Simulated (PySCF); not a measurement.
# Radial density of Rf⁷³⁺ (rutherfordium, charge +73)

UHF, [Ar] 3d10 4s2 4p1, 2P determinant. Calculation: PySCF 2.14, in an uncontracted even-tempered set (17 s from 13 bohr⁻², ratio 2.5; 14 p from 17 bohr⁻², ratio 2.5; 7 d from 30 bohr⁻², ratio 2.5; 4 f from 79 bohr⁻², ratio 2.7; 4 g from 120 bohr⁻², ratio 2.7); the spin-free X2C one-electron Hamiltonian (Gaussian nucleus).

| r (bohr) | 4πr²ρ (e/bohr) | 4πr²(ρα − ρβ) |
| --- | --- | --- |
| 0.0149 | 132.4 | 0.9072 |
| 0.0251 | 183.0 | 1.3132 |
| 0.0422 | 193.6 | 0.2351 |
| 0.0710 | 150.9 | 1.2127 |
| 0.119 | 165.5 | 1.0790 |
| 0.201 | 44.10 | 3.4524 |
| 0.338 | 7.269 | 2.8918 |
| 0.568 | 0.05792 | 0.0184 |

Densities and radii are taken from the X2C orbitals without a picture-change correction, which distorts them close to the nucleus.

Spin-orbit coupling, absent here, splits the open shell strongly.
